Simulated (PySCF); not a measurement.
Highest occupied level (eV) of eight silicon and germanium compounds: PBE beside ωB97X, computed with PySCF for isolated molecules in the bases named; differences from unrounded values. The eight are the first of their class met in an unordered collection, after screening for sound electronic states; none was chosen by its value. Each molecule has one DFT geometry for both levels.

| molecule | basis | ωB97X | PBE | difference |
|---|---|---|---|---|
| C3H7ClOSi, SMILES O[Si@@H](C(=C)Cl)C | def2-TZVP | -9.89 | -6.37 | 3.52 |
| C4H5NSi, SMILES C#C[SiH](C#C)N | def2-TZVP | -10.10 | -6.27 | 3.83 |
| CH11NOSi3, SMILES [Si@H]([SiH3])(CN[SiH3])O | def2-TZVP | -9.06 | -5.40 | 3.67 |
| FH6NOSi2, SMILES O[Si@H](F)N[SiH3] | def2-TZVP | -10.53 | -6.69 | 3.83 |
| C₃H₇ClSi, SMILES C[SiH2]/C=C/Cl | def2-TZVP | -9.83 | -6.37 | 3.45 |
| C2H5FN2Si, SMILES N[Si@@H]1C=N[C@@H]1F | def2-TZVP | -9.47 | -5.68 | 3.79 |
| C4H7NSi, SMILES C/C(C#N)=C/[SiH3] | def2-TZVP | -10.30 | -6.95 | 3.35 |
| (2R)-1-silyloxypropan-2-ol (C3H10O2Si), SMILES C[C@@H](O)CO[SiH3] | def2-TZVP | -10.26 | -6.12 | 4.14 |

PBE lies below ωB97X in 0 and above it in 8 of the eight; the mean signed difference is 3.70 and the largest 4.14 eV.
